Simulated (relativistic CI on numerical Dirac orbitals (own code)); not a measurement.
## Electric-dipole transitions in Fm XXII

These numbers are calculated, not measured: Dirac-Coulomb-Breit CI, KLI orbitals optimised for each configuration, model QED, unscaled Slater integrals (own radial code, finite nucleus).

CI space (outside the closed core [Xe] 4f14): 5d10 6s, 5d10 5f, 5d10 6p, 5d10 6d, 5d9 6s 5f, 5d10 6f, 5d9 6s2, 5d10 6g, 5d10 5g, 5d9 6s 5g, 5d10 7s. Double excitations out of closed p, d and f shells are left out; levels of such configurations are missing from the list, as are those of other unlisted configurations, and high levels can miss mixing partners.

| λ vac (nm) | Lower | Upper | A (s⁻¹) | log gf | S velocity/length |
| --- | --- | --- | --- | --- | --- |
| 6.3943 | 5d10 6s 2S_1/2 [1] | 5d9 6s 5f 2P°_3/2 [53] | 8.22e+12 | 1.30 | 0.59 |
| 6.3956 | 5d10 6s 2S_1/2 [1] | 5d9 6s 5f 2P°_1/2 [52] | 8.15e+12 | 1.00 | 0.59 |
| 8.5020 | 5d9 6s 5f 4P°_3/2 [10] | 5d9 6s 5g 4D_5/2 [58] | 3.95e+11 | 0.41 | 0.88 |
| 8.5184 | 5d9 6s 5f 2P°_1/2 [11] | 5d9 6s 5g 2D_3/2 [61] | 5.38e+11 | 0.37 | 0.89 |
| 8.5240 | 5d9 6s 5f 4H°_11/2 [13] | 5d9 6s 5g 2I_13/2 [64] | 1.39e+11 | 0.33 | 0.92 |
| 8.5463 | 5d9 6s 5f 2D°_3/2 [15] | 5d9 6s 5g 4G_5/2 [69] | 4.26e+11 | 0.45 | 0.90 |
| 8.5630 | 5d9 6s 5f 4H°_7/2 [35] | 5d9 6s 5g 4I_9/2 [81] | 8.60e+11 | 0.98 | 0.90 |
| 8.5695 | 5d9 6s 5f 4P°_3/2 [10] | 5d9 6s 5g 4D_3/2 [57] | 4.65e+11 | 0.31 | 0.90 |
| 8.5844 | 5d9 6s 5f 4G°_9/2 [19] | 5d9 6s 5g 2H_11/2 [71] | 3.52e+11 | 0.67 | 0.91 |
| 8.5849 | 5d9 6s 5f 4D°_5/2 [12] | 5d9 6s 5g 4D_7/2 [62] | 3.56e+11 | 0.50 | 0.88 |
| 8.5906 | 5d9 6s 5f 2H°_9/2 [14] | 5d9 6s 5g 2I_11/2 [63] | 8.27e+11 | 1.04 | 0.91 |
| 8.5961 | 5d9 6s 5f 2H°_9/2 [36] | 5d9 6s 5g 4I_11/2 [83] | 6.48e+11 | 0.94 | 0.90 |
| 8.6029 | 5d9 6s 5f 4F°_7/2 [17] | 5d9 6s 5g 4G_9/2 [66] | 4.70e+11 | 0.72 | 0.90 |
| 8.6140 | 5d9 6s 5f 2D°_5/2 [22] | 5d9 6s 5g 2G_7/2 [74] | 5.01e+11 | 0.65 | 0.91 |
| 8.6154 | 5d9 6s 5f 2G°_7/2 [20] | 5d9 6s 5g 2H_9/2 [72] | 5.46e+11 | 0.78 | 0.91 |
| 8.6173 | 5d9 6s 5f 4H°_11/2 [13] | 5d9 6s 5g 4I_13/2 [60] | 7.11e+11 | 1.04 | 0.91 |
| 8.6212 | 5d9 6s 5f 4G°_5/2 [41] | 5d9 6s 5g 4H_7/2 [90] | 6.27e+11 | 0.75 | 0.91 |
| 8.6393 | 5d9 6s 5f 4F°_5/2 [18] | 5d9 6s 5g 4G_7/2 [67] | 3.57e+11 | 0.50 | 0.90 |
| 8.6447 | 5d9 6s 5f 4G°_9/2 [19] | 5d9 6s 5g 4G_11/2 [68] | 2.99e+11 | 0.60 | 0.90 |
| 8.6667 | 5d9 6s 5f 4D°_5/2 [12] | 5d9 6s 5g 4D_5/2 [58] | 3.75e+11 | 0.40 | 0.91 |
| 8.6708 | 5d10 5f 2F°_5/2 [2] | 5d10 5g 2G_7/2 [33] | 8.49e+11 | 0.88 | 0.91 |
| 8.7309 | 5d9 6s 5f 2D°_3/2 [21] | 5d9 6s 5g 2F_5/2 [65] | 5.15e+11 | 0.55 | 0.89 |
| 8.7320 | 5d9 6s 5f 4F°_9/2 [24] | 5d9 6s 5g 2H_11/2 [71] | 3.85e+11 | 0.72 | 0.91 |
| 8.7530 | 5d9 6s 5f 2H°_11/2 [23] | 5d9 6s 5g 2I_13/2 [64] | 7.04e+11 | 1.05 | 0.90 |
| 8.7621 | 5d9 6s 5f 4H°_13/2 [16] | 5d9 6s 5g 4I_15/2 [59] | 8.58e+11 | 1.20 | 0.90 |
| 8.7636 | 5d9 6s 5f 2H°_9/2 [44] | 5d9 6s 5g 2I_11/2 [85] | 6.34e+11 | 0.94 | 0.91 |
| 8.7741 | 5d9 6s 5f 2F°_7/2 [28] | 5d9 6s 5g 2G_9/2 [76] | 4.55e+11 | 0.72 | 0.92 |
| 8.7792 | 5d9 6s 5f 2F°_7/2 [26] | 5d9 6s 5g 2G_9/2 [73] | 6.47e+11 | 0.87 | 0.90 |
| 8.7868 | 5d9 6s 5f 2H°_11/2 [42] | 5d9 6s 5g 2I_13/2 [84] | 8.49e+11 | 1.14 | 0.90 |
| 8.7876 | 5d9 6s 5f 2G°_9/2 [46] | 5d9 6s 5g 2H_11/2 [89] | 7.68e+11 | 1.03 | 0.90 |
| 8.7944 | 5d9 6s 5f 4F°_9/2 [24] | 5d9 6s 5g 4G_11/2 [68] | 3.55e+11 | 0.69 | 0.90 |
| 8.8002 | 5d9 6s 5f 2G°_9/2 [29] | 5d9 6s 5g 2H_11/2 [77] | 6.79e+11 | 0.98 | 0.91 |
| 8.8027 | 5d9 6s 5f 4G°_11/2 [25] | 5d9 6s 5g 4H_13/2 [70] | 7.50e+11 | 1.09 | 0.91 |
| 8.8287 | 5d9 6s 5f 2F°_5/2 [30] | 5d9 6s 5g 2G_7/2 [75] | 6.32e+11 | 0.77 | 0.92 |
| 8.8741 | 5d10 5f 2F°_7/2 [3] | 5d10 5g 2G_9/2 [34] | 8.38e+11 | 1.00 | 0.91 |
| 11.387 | 5d10 5f 2F°_7/2 [3] | 5d10 6d 2D_5/2 [7] | 1.30e+11 | 0.18 | 0.87 |
| 11.670 | 5d10 5f 2F°_5/2 [2] | 5d10 6d 2D_3/2 [6] | 1.37e+11 | 0.05 | 0.88 |
| 11.779 | 5d10 6p 2P°_3/2 [5] | 5d10 7s 2S_1/2 [49] | 3.12e+11 | 0.11 | 0.99 |
| 14.243 | 5d10 6p 2P°_1/2 [4] | 5d10 6d 2D_3/2 [6] | 2.49e+11 | 0.48 | 0.99 |
| 18.124 | 5d10 6s 2S_1/2 [1] | 5d10 6p 2P°_3/2 [5] | 8.59e+10 | 0.23 | 0.63 |
| 18.362 | 5d10 6d 2D_3/2 [6] | 5d10 6f 2F°_5/2 [50] | 2.03e+11 | 0.79 | 0.97 |
| 19.650 | 5d10 6d 2D_5/2 [7] | 5d10 6f 2F°_7/2 [51] | 1.85e+11 | 0.93 | 0.97 |
| 20.563 | 5d10 6f 2F°_5/2 [50] | 5d10 6g 2G_7/2 [54] | 1.91e+11 | 0.99 | 0.99 |
| 21.034 | 5d10 6f 2F°_7/2 [51] | 5d10 6g 2G_9/2 [55] | 1.89e+11 | 1.10 | 0.99 |
| 21.339 | 5d10 6p 2P°_3/2 [5] | 5d10 6d 2D_5/2 [7] | 1.13e+11 | 0.66 | 0.96 |

Terms are leading LS components. Brackets give the number of a level in order of energy, since labels repeat. The list gives strong lines, with weight on those to low levels. Levels whose partners in the same complex of configurations lie outside the list can be far off, and so can their lines. Rates are taken at the computed energies, electric ones in the length gauge. A velocity-to-length ratio far from 1 marks an uncertain rate.

At this charge transitions that keep the count of f electrons are usually good to a few per cent. Levels that differ in their count of f electrons can be misplaced by several ten thousand cm⁻¹, since the correlation energy of f electrons is missing or only estimated; rates across such gaps can be off by orders of magnitude.

LS names give the leading component of a level, which can be under half, so a name can repeat, a term be missing and a line seem to break the LS rules.

Run time: the run behind this took 1.1 s of wall time on one thread of Intel Xeon Platinum 8375C (Ice Lake). The host was shared, so the time is rough.
